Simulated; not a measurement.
Species: germanene flake of 1 rings (six-membered Ge ring; the GFN2-xTB geometry used here is no regular benzene-like hexagon but a three-cornered ring with alternating wide and narrow Ge angles, H atoms bent to one face and a dipole of 1.9 D) `[GeH]1=[GeH][GeH]=[GeH][GeH]=[GeH]1` (charge 0, multiplicity 1).

Problem. What LUMO, HOMO and vertical electron affinity (Delta-SCF) does PBE0-D3(BJ)/def2-SVP // GFN2-xTB run with an electronic-structure code give?

Solution. 
| Quantity | Value |
|---|---|
| LUMO | -3.20 eV |
| HOMO | -6.07 eV |
| vertical electron affinity (Delta-SCF) | 1.86 eV |
